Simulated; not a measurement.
CH₄ClNOSi. Total charge 0; spin multiplicity 1. The bonds changed during the relaxation, so this is another structure than the one it started from.

```xyz
9

O    -0.0038   -1.7932    0.5260
C    -0.2796   -0.7121   -0.1753
N    -0.9073    0.2998    0.3922
Si    0.7582    1.3797    0.5875
Cl    0.6659    2.2805   -1.3623
H    -0.3392   -1.6575    1.4252
H    -0.0769   -0.8198   -1.2376
H    -1.3864    0.8727   -0.2975
H     1.5692    0.1499    0.1417
```

(1) Give the diagnostics of a CCSD(T)/def2-TZVPP run (frozen core, the Gaussian-basis code of the program). (An estimate is asked.)

Results:

(1) The program gave: T1 = 0.0191, largest single amplitude 0.066, largest double 0.056, (T) share of the correlation energy 4.4 %, 11 CCSD cycles. The RHF solution is stable towards an unrestricted one. T1 lies under the customary mark of 0.02 for closed shells.
